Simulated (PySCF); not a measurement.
Electronic structure of At (astatine, neutral) at the UHF level

Configuration: [Xe] 4f14 5d10 6s1 6p5 6d1, one real determinant (an excited configuration). All numbers are calculated (PySCF 2.14, scalar relativity through the core potential, in aug-cc-pwCVTZ-PP with ECP60MDF).

```
Total energy                                                  : -260.557501 hartree
One-electron energy                                           : -449.9028 hartree
Hartree (Coulomb) energy                                      : 207.4881 hartree
Exchange energy                                               : -18.1429 hartree
⟨S²⟩                                                          : 3.7656
⟨L²⟩                                                          : 7.913
Sum of ⟨r⟩                                                    : 37.45 bohr
Sum of ⟨r²⟩                                                   : 83.79 bohr²
Traceless quadrupole moment −½Σ⟨3z² − r²⟩ along its main axis : 0.0551 e·bohr²
```

```csv
shell,electrons,mean orbital energy (hartree),spread (hartree),"rms radius, mean of both spins (bohr)"
5s α,1,-8.00405,0,0.852
5s β,1,-7.97117,0,0.852
5p α,3,-5.29162,0.01797,0.959
5p β,3,-5.27076,0.00065,0.959
5d α,5,-2.01045,0.02600,1.19
5d β,5,-1.98247,0.00565,1.19
6s α,1,-1.15042,0,2.09
6p α,3,-0.53429,0.05635,2.69
6p β,2,-0.38827,0,2.69
6d α,1,-0.05557,0,4.69
```

⟨L²⟩ = 7.91 against 12 for a pure F term, so this real determinant mixes terms. Energies and moments cover only the electrons outside the core potential. Spin-orbit coupling, absent here, splits the open shell strongly. The outer electron is Rydberg-like, and this basis confines it to a smaller radius and binds it less than a complete one would.
